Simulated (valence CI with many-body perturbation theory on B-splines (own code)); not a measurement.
## E1 transitions of Og103+

Method: relativistic CI+MBPT: five valence electrons over a frozen Dirac-Fock core [Ne], a basis of 9 s, 9 p, 8 d, 6 f, 3 g, 1 h functions for each j, with the one-electron correlation potential Σ1 (screened to all orders), the two-electron term Σ2, the three-electron term Σ3, Breit, model QED; selected single and double excitations, second order for the rest (own B-spline code, finite nucleus).

No measured spectrum was set against this ion. As an estimate, large intervals hold to a few tenths of a per cent, small ones and those within an open d or f shell to about a per cent. Among the levels kept, up to 630 cm⁻¹ of a level comes from second order outside the variational space, and about a tenth of that is noise between levels of different J, which matters for small intervals. The start configuration was taken from a lighter ion of the sequence.

Lines 151 to 200 of 223 in falling wavelength, among levels below 5820.0 eV, chosen from the strongest by gf and those to the six lowest levels. Wavelengths and rates use the calculated energies. Electric multipoles are in the length gauge, E1 and E2 with the static RPA response of the core. Weak lines are less certain than strong ones. Lines between different terms over intervals too small for the method are left out, as are lines whose strength nearly cancels. The highest levels of a list are the least certain.

Levels are named by their leading jj configuration (3d3/2^4 stands for four electrons in 3d with j = 3/2), which in mixed levels can hold well under half, so a name can repeat and another be missing. Letters in brackets count levels of one name in rising energy.

```
λ vac (Å)                               Upper                       Lower   A (s⁻¹)  S (a.u.)
    10.57  (3s 3p1/2^2 3p3/2 3d5/2) J=7/2 [b]  (3s 3p1/2^2 3p3/2^2) J=5/2  2.15e+12  1.00e-02
    10.56  (3s^2 3p1/2 3d3/2 3d5/2) J=5/2 [a]  (3s 3p1/2^2 3p3/2^2) J=3/2  8.83e+10  3.07e-04
    10.55          (3s 3p1/2^2 3d3/2^2) J=3/2  (3s^2 3p1/2 3p3/2^2) J=5/2  1.24e+10  2.88e-05
    10.47  (3s^2 3p1/2 3d3/2 3d5/2) J=3/2 [a]  (3s 3p1/2^2 3p3/2^2) J=3/2  2.16e+11  4.89e-04
    10.45  (3s^2 3p1/2 3p3/2 3d5/2) J=3/2 [b]  (3s^2 3p1/2 3p3/2^2) J=3/2  7.38e+09  1.66e-05
    10.43      (3s^2 3p1/2 3p3/2 3d5/2) J=1/2  (3s^2 3p1/2 3p3/2^2) J=3/2  5.62e+11  6.29e-04
    10.41          (3s 3p1/2^2 3d3/2^2) J=3/2  (3s^2 3p1/2 3p3/2^2) J=3/2  8.54e+05  1.90e-09
    10.37          (3s 3p1/2^2 3d3/2^2) J=5/2  (3s^2 3p1/2 3p3/2^2) J=5/2  1.96e+08  6.47e-07
    10.34  (3s 3p1/2^2 3p3/2 3d5/2) J=5/2 [b]  (3s 3p1/2^2 3p3/2^2) J=5/2  2.05e+11  6.72e-04
    10.31  (3s 3p1/2^2 3p3/2 3d5/2) J=3/2 [b]  (3s 3p1/2^2 3p3/2^2) J=5/2  2.15e+11  4.65e-04
    10.28          (3s 3p1/2^2 3d3/2^2) J=1/2  (3s^2 3p1/2 3p3/2^2) J=1/2  4.15e+08  4.45e-07
    10.24          (3s 3p1/2^2 3d3/2^2) J=5/2  (3s^2 3p1/2 3p3/2^2) J=3/2  2.81e+09  8.93e-06
    9.897          (3s 3p1/2^2 3d3/2^2) J=1/2  (3s^2 3p1/2 3p3/2^2) J=3/2  1.82e+08  1.74e-07
    4.268          (3s^2 3p1/2 3p3/2^2) J=3/2  (3s^2 3p1/2^2 3d5/2) J=5/2  1.95e+07  2.99e-09
    4.245          (3s^2 3p1/2 3p3/2^2) J=5/2  (3s^2 3p1/2^2 3d5/2) J=5/2  6.02e+09  1.36e-06
    3.425          (3s^2 3p1/2 3p3/2^2) J=3/2  (3s^2 3p1/2^2 3d3/2) J=3/2  4.31e+08  3.42e-08
    3.411          (3s^2 3p1/2 3p3/2^2) J=5/2  (3s^2 3p1/2^2 3d3/2) J=3/2  1.69e+11  1.99e-05
    3.388  (3s 3p1/2^2 3p3/2 3d3/2) J=5/2 [a]  (3s^2 3p1/2^2 3d5/2) J=5/2  3.55e+09  4.09e-07
    3.385  (3s 3p1/2^2 3p3/2 3d3/2) J=3/2 [a]  (3s^2 3p1/2^2 3d5/2) J=5/2  2.89e+09  2.22e-07
    3.382          (3s^2 3p1/2 3p3/2^2) J=1/2  (3s^2 3p1/2^2 3d3/2) J=3/2  2.38e+10  9.09e-07
    3.369      (3s 3p1/2^2 3p3/2 3d3/2) J=7/2  (3s^2 3p1/2^2 3d5/2) J=5/2  3.64e+11  5.50e-05
    3.341  (3s 3p1/2^2 3p3/2 3d3/2) J=3/2 [b]  (3s^2 3p1/2^2 3d5/2) J=5/2  4.49e+10  3.31e-06
    3.333  (3s 3p1/2^2 3p3/2 3d3/2) J=5/2 [b]  (3s^2 3p1/2^2 3d5/2) J=5/2  5.06e+10  5.55e-06
    3.287          (3s^2 3p1/2 3d3/2^2) J=5/2  (3s^2 3p1/2^2 3d5/2) J=5/2  6.69e+09  7.04e-07
    3.203          (3s^2 3p1/2 3d3/2^2) J=3/2  (3s^2 3p1/2^2 3d5/2) J=5/2  3.08e+10  2.00e-06
    2.834  (3s 3p1/2^2 3p3/2 3d3/2) J=5/2 [a]  (3s^2 3p1/2^2 3d3/2) J=3/2  1.04e+12  7.00e-05
    2.833  (3s 3p1/2^2 3p3/2 3d3/2) J=3/2 [a]  (3s^2 3p1/2^2 3d3/2) J=3/2  9.29e+12  4.17e-04
    2.831  (3s 3p1/2^2 3p3/2 3d5/2) J=5/2 [a]  (3s^2 3p1/2^2 3d5/2) J=5/2  3.02e+13  2.03e-03
    2.829          (3s 3p1/2^2 3p3/2^2) J=5/2  (3s^2 3p1/2^2 3p3/2) J=3/2  4.30e+13  2.89e-03
    2.828  (3s 3p1/2^2 3p3/2 3d3/2) J=1/2 [a]  (3s^2 3p1/2^2 3d3/2) J=3/2  1.25e+12  2.80e-05
    2.823  (3s 3p1/2^2 3p3/2 3d5/2) J=7/2 [a]  (3s^2 3p1/2^2 3d5/2) J=5/2  2.70e+12  2.40e-04
    2.816  (3s 3p1/2^2 3p3/2 3d5/2) J=3/2 [a]  (3s^2 3p1/2^2 3d5/2) J=5/2  2.19e+13  9.67e-04
    2.807  (3s 3p1/2^2 3p3/2 3d5/2) J=7/2 [b]  (3s^2 3p1/2^2 3d5/2) J=5/2  1.30e+14  1.14e-02
    2.802  (3s 3p1/2^2 3p3/2 3d3/2) J=3/2 [b]  (3s^2 3p1/2^2 3d3/2) J=3/2  7.40e+13  3.21e-03
    2.799          (3s 3p1/2^2 3p3/2^2) J=3/2  (3s^2 3p1/2^2 3p3/2) J=3/2  9.74e+13  4.21e-03
    2.796  (3s 3p1/2^2 3p3/2 3d3/2) J=5/2 [b]  (3s^2 3p1/2^2 3d3/2) J=3/2  1.03e+14  6.66e-03
    2.793          (3s 3p1/2^2 3p3/2^2) J=1/2  (3s^2 3p1/2^2 3p3/2) J=3/2  7.96e+13  1.71e-03
    2.791  (3s 3p1/2^2 3p3/2 3d5/2) J=5/2 [b]  (3s^2 3p1/2^2 3d5/2) J=5/2  4.27e+13  2.75e-03
    2.788  (3s 3p1/2^2 3p3/2 3d5/2) J=3/2 [b]  (3s^2 3p1/2^2 3d5/2) J=5/2  9.26e+13  3.96e-03
    2.787  (3s 3p1/2^2 3p3/2 3d3/2) J=1/2 [b]  (3s^2 3p1/2^2 3d3/2) J=3/2  1.54e+14  3.29e-03
    2.782  (3s^2 3p1/2 3p3/2 3d3/2) J=5/2 [a]  (3s^2 3p1/2^2 3p3/2) J=3/2  9.73e+10  6.21e-06
    2.782  (3s^2 3p1/2 3d3/2 3d5/2) J=7/2 [a]  (3s^2 3p1/2^2 3d5/2) J=5/2  3.44e+12  2.92e-04
    2.777  (3s^2 3p1/2 3d3/2 3d5/2) J=5/2 [a]  (3s^2 3p1/2^2 3d5/2) J=5/2  2.37e+13  1.50e-03
    2.776  (3s^2 3p1/2 3p3/2 3d3/2) J=3/2 [a]  (3s^2 3p1/2^2 3p3/2) J=3/2  3.34e+13  1.41e-03
    2.776  (3s^2 3p1/2 3p3/2 3d3/2) J=1/2 [a]  (3s^2 3p1/2^2 3p3/2) J=3/2  2.30e+11  4.85e-06
    2.771  (3s^2 3p1/2 3d3/2 3d5/2) J=3/2 [a]  (3s^2 3p1/2^2 3d5/2) J=5/2  5.92e+12  2.49e-04
    2.764          (3s^2 3p1/2 3d3/2^2) J=5/2  (3s^2 3p1/2^2 3d3/2) J=3/2  3.34e+14  2.09e-02
    2.729  (3s^2 3p1/2 3p3/2 3d3/2) J=5/2 [b]  (3s^2 3p1/2^2 3p3/2) J=3/2  3.62e+14  2.18e-02
    2.720  (3s^2 3p1/2 3d3/2 3d5/2) J=5/2 [b]  (3s^2 3p1/2^2 3d5/2) J=5/2  6.00e+14  3.58e-02
    2.718  (3s^2 3p1/2 3d3/2 3d5/2) J=7/2 [b]  (3s^2 3p1/2^2 3d5/2) J=5/2  5.27e+14  4.18e-02
```

The run behind this needed 2.7 min on one thread of Intel Xeon Platinum 8488C (Sapphire Rapids). The host was shared with other jobs.
